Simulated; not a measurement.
Values are calculated unless marked as measured or tabulated.
All-electron atom: the cerium ion Ce56+ in [He]. Code: a radial shooting solver on a logarithmic mesh with Libxc functionals. Model: scalar-relativistic Kohn-Sham, SCAN, spin-polarised, spherical densities, finite nucleus; meta-GGA in the generalised Kohn-Sham scheme; Fermi nuclear charge, rms radius 4.8771 fm.

Normalised radial functions P(r) = r R(r), r in bohr:

```
   r/bohr * 1s (the largest magnitude, 5.71, reaches the edge; | marks zero)
 0.001463 |              *
 0.001572 |              *
  0.00169 |               *
 0.001831 |                *
 0.001967 |                  *
 0.002114 |                   *
  0.00229 |                    *
 0.002461 |                     *
 0.002645 |                      *
 0.002865 |                        *
 0.003079 |                         *
 0.003336 |                           *
 0.003585 |                            *
 0.003852 |                              *
 0.004173 |                               *
 0.004485 |                                 *
 0.004819 |                                  *
 0.005221 |                                    *
  0.00561 |                                      *
 0.006029 |                                       *
 0.006531 |                                         *
 0.007019 |                                           *
 0.007604 |                                             *
 0.008171 |                                              *
 0.008781 |                                               *
 0.009513 |                                                 *
  0.01022 |                                                  *
  0.01099 |                                                   *
   0.0119 |                                                    *
  0.01279 |                                                     *
  0.01385 |                                                      *
  0.01489 |                                                      *
    0.016 |                                                      *
  0.01733 |                                                      *
  0.01863 |                                                     *
  0.02002 |                                                    *
  0.02169 |                                                   *
   0.0233 |                                                  *
  0.02504 |                                                *
  0.02713 |                                              *
  0.02916 |                                           *
  0.03158 |                                        *
  0.03394 |                                      *
  0.03648 |                                   *
  0.03951 |                               *
  0.04246 |                            *
  0.04563 |                         *
  0.04943 |                     *
  0.05312 |                  *
  0.05709 |               *
  0.06185 |            *
  0.06646 |          *
    0.072 |        *
  0.07737 |      *
  0.08315 |    *
  0.09007 |   *
   0.0968 |  *
```

1s: eigenvalue -46625 eV, 0 radial nodes, <r> = 0.0244 bohr, 90 % of the charge inside 0.0440 bohr.

The calculation behind this took 0.03 s of wall time on one thread (processor not recorded).
